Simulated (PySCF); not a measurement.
Substituent chemical shifts

Parent skeleton `[SiH3:1][CH2:2][CH2:3][SiH3:4]`; one hydrogen on atom 1 is replaced by X. Hydrogens on one atom are averaged.

- geometry: GFN2-xTB
- GIAO PBE0/pcSseg-1 shieldings
- code: PySCF 2.14
- a single conformation, isolated molecule, relativity neglected, fast rotation and ring inversion assumed for equivalent nuclei

Referencing at the same level of theory: 29Si, 13C, 1H vs TMS.

Parent (X = H): Si1 -66.6, C2 7.5, C3 7.5, Si4 -66.6, H(Si1) 3.87, H(C2) 0.75, H(C3) 0.75, H(Si4) 3.87 ppm. Effects are Δδ = δ(X) − δ(H), positive for deshielding.

Task: Give Δδ (ppm) for X = NHCOCH3, 2-pyridyl, C(S)CH3, SSiH3, 4-pyridyl, propynyl, CH2NH2, isopropenyl.

Result: 
| X | SMILES | Si1 | C2 | C3 | Si4 | H(Si1) | H(C2) | H(C3) | H(Si4) |
| --- | --- | --- | --- | --- | --- | --- | --- | --- | --- |
| NHCOCH3 | CC(=O)N[SiH2]CC[SiH3] | +22.4 | +3.3 | -3.8 | -2.9 | +0.98 | +0.30 | +0.29 | -0.02 |
| 2-pyridyl | [SiH3]CC[SiH2]c1ccccn1 | +25.2 | +1.0 | -2.7 | -0.2 | +0.89 | +0.66 | +0.05 | +0.08 |
| C(S)CH3 | CC(=S)[SiH2]CC[SiH3] | +32.6 | +3.3 | -2.4 | +0.8 | +0.86 | +0.10 | -0.17 | -0.05 |
| SSiH3 | [SiH3]CC[SiH2]S[SiH3] | +45.4 | +3.4 | -4.3 | +0.7 | +1.00 | +0.03 | +0.09 | +0.00 |
| 4-pyridyl | [SiH3]CC[SiH2]c1ccncc1 | +27.3 | -0.1 | -2.7 | +0.7 | +0.85 | +0.37 | +0.10 | +0.10 |
| propynyl | CC#C[SiH2]CC[SiH3] | +3.6 | +3.9 | -1.8 | +0.0 | +0.57 | -0.05 | +0.19 | +0.00 |
| CH2NH2 | NC[SiH2]CC[SiH3] | +27.2 | -1.8 | -2.4 | +0.7 | +0.11 | +0.02 | -0.09 | +0.01 |
| isopropenyl | C=C(C)[SiH2]CC[SiH3] | +24.4 | +0.1 | -1.4 | -0.4 | +0.47 | +0.08 | +0.08 | +0.00 |

Task: Which position responds most, and to which substituents?

Result: Si1: from +3.6 ppm with propynyl to +45.4 ppm with SSiH3.

Cost: 9 timed runs behind this (PBE0/pcSseg-1 NMR shielding; inputs of 14 to 23 atoms) took 24 to 84 s of wall time each (median 42 s), on one thread of Arm Neoverse V1 or Intel Xeon 6975P-C (where recorded). Some hosts were shared with other jobs, which can slow a run.
